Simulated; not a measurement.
All-electron atom: neutral phosphorus in [Ne] 3s2 3p3 (the NIST ground configuration). All-electron calculation, scalar-relativistic Kohn-Sham, LDA (Slater exchange, Perdew-Wang correlation), spin-polarised, spherical densities, point nucleus; open shells are filled with parallel spins first. Program: a radial shooting solver on a logarithmic mesh with Libxc functionals.

X-ray form factor f0, the Fourier transform of the density (f0(0) = 15):

| sin(theta)/lambda (1/angstrom) | f0 (electrons) |
|---|---|
| 0.05 | 14.470 |
| 0.1 | 13.172 |
| 0.15 | 11.675 |
| 0.2 | 10.366 |
| 0.25 | 9.358 |
| 0.3 | 8.605 |
| 0.4 | 7.527 |
| 0.5 | 6.646 |
| 0.6 | 5.802 |
| 0.8 | 4.270 |
| 1 | 3.121 |
| 1.25 | 2.232 |
| 1.5 | 1.753 |
| 2 | 1.333 |

The run behind this took 0.14 s (wall time) on one thread of Arm Neoverse N1. The host was shared, so the time is rough.
